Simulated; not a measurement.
The thorium ion Th3+, configuration [Rn] 7s1 (not the ground configuration). All-electron calculation, Dirac Kohn-Sham, PBE, spin-unpolarised, spherical densities, point nucleus. Program: a radial shooting solver on a logarithmic mesh with Libxc functionals.

Radial electron density D(r) = 4 pi r^2 rho(r):

```
   r/bohr * D(r) (the largest magnitude, 169, reaches the edge; | marks zero)
 0.003091 |                        *
 0.004223 |                                *
 0.005769 |                                       *
 0.007882 |                                            *
  0.01077 |                                           *
  0.01471 |                                        *
   0.0201 |                                       *
  0.02746 |                                             *
  0.03751 |                                                      *
  0.05124 |                                                      *
     0.07 |                                             *
  0.09564 |                                                 *
   0.1307 |                                                     *
   0.1785 |                                     *
   0.2439 |                                  *
   0.3331 |                                    *
   0.4551 |                    *
   0.6218 |            *
   0.8494 |        *
     1.16 |    *
    1.585 |  *
    2.166 |*
    2.959 *
    4.042 *
    5.522 *
    7.544 *
```

D(r) has 4 maxima, at r = 0.00918, 0.0433, 0.121, 0.303 bohr, and minima at 0.0187, 0.0764, 0.216 bohr, inside which lie 2.07, 10.89, 30.17 electrons.

Timing: the calculation behind this needed 0.2 s on one thread (processor not recorded).
